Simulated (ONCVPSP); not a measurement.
## What the settings do to the ONCV potential of neptunium

Base potential:

ONCVPSP 4.0.1 input, shortened (lines: element, Z, core and valence counts, functional; n l f; lmax; l rc ep ncon nbas qcut; lloc lpopt rc5 dvloc0; l nproj debl; icmod fcfact rcfact), PBE, non-relativistic:

```
  Np 93.00   13    5        4      upf
    1    0    2.00
    2    0    2.00
    2    1    6.00
    3    0    2.00
    3    1    6.00
    3    2   10.00
    4    0    2.00
    4    1    6.00
    4    2   10.00
    4    3   14.00
    5    0    2.00
    5    1    6.00
    5    2   10.00
    5    3    4.00
    6    0    2.00
    6    1    6.00
    6    2    1.00
    7    0    2.00
    3
    0    2.50    0.00    4    8    5.40
    1    2.65    0.00    4    7    5.00
    2    4.00    0.00    5   10    4.00
    3    1.20    0.00    4    7   10.70
    4    3    0.85    6.00
    0    2    2.80
    1    2    0.60
    2    1    3.20
    3    2    2.80
    1    0.50    0.00
```

In the p channel the program set the typed energies aside and used -0.839, 0.250 Ha.

Cutoffs, loose and tight: the cutoffs (Ha) at which the residual kinetic energy of the hardest occupied pseudo-wave falls to 1 and 0.1 mHa per electron. They do not see the model core or the augmentation charge, which bear on the density cutoff. Test errors are all-electron minus pseudo excitation energies from the reference, over the configurations 5f4 6s2 6p6 6d1 7s1; 5f4 6s2 6p6 6d1 7s0; 5f4 6s2 6p6 6d0 7s0; 5f3 6s2 6p6 6d1 7s2. A dash means not determined; rows that change the core or the reference have their own tests. The largest error is taken over the tests solved by every variant that gives reliable tests at all: 5f3 6s2 6p6 6d1 7s2; 5f4 6s2 6p6 6d1 7s0; 5f4 6s2 6p6 6d1 7s1.

A true bound ghost makes a file unfit for plane-wave use even where its test errors are small: the radial tests pick states by their node count and pass the ghost by.

| change | outcome | cutoff, loose | cutoff, tight | bound ghosts | GHOST(+) flags above zero | largest test error (meV) |
| --- | --- | --- | --- | --- | --- | --- |
| base | generated, projector energies reset by the program | 58 Ha | 128 Ha | s, p, d | s | -74 |
| p: debl 2.05 | generated | 58 Ha | 128 Ha | s, p, d | s | -73 |
| f: qcut 15.6 | generated, projector energies reset by the program | 76 Ha | 89 Ha | s, p, d | s, f | -83 |
| d: rc 3.98 | generated, projector energies reset by the program | 58 Ha | 128 Ha | s, p, d | s | -74 |
| all radii but the core radius scaled by about 0.89 (s 2.22, p 2.36, d 3.56, f 1.06 bohr); local potential polynomial inside 0.76 bohr (lpopt 3, dvloc0 6 Ha) | failed: ERROR pspot: first pseudo wave function has node, program will stop | – | – | – | – | – |
| core correction polynomial model core, fcfact 0.86 | generated, projector energies reset by the program | 58 Ha | 128 Ha | s, p, d | s | -77 |
| d: rc 4.08 | generated, projector energies reset by the program | 58 Ha | 128 Ha | s, p, d | s | -75 |
| functional PW91 | generated, projector energies reset by the program | 58 Ha | 128 Ha | s, p, d | s | -71 |
| s: ncon 5, nbas 9 | failed: ERROR pspot: first pseudo wave function has node, program will stop | – | – | – | – | – |

(1) What comes out with this change to the base: s: qcut 7.9; p: qcut 7.3; d: qcut 5.9; f: qcut 15.7?

(2) What comes out with this change to the base: scalar-relativistic?

## Answers

(1) outcome: failed: oncvpsp: lschvkbb ERROR 2 0 100. Cause: the bound-state solver with the separable projectors failed.

(2) outcome: generated, projector energies reset by the program; cutoff, loose: 56 Ha; cutoff, tight: 121 Ha; bound ghosts: s, p, d; GHOST(+) flags above zero: none; largest test error (meV): +40.

Run times: 11 timed runs behind this (3 unconverged or failed) lasted 0.22 to 5.7 s of wall time each (median 5.1 s), on one thread (processor not recorded).
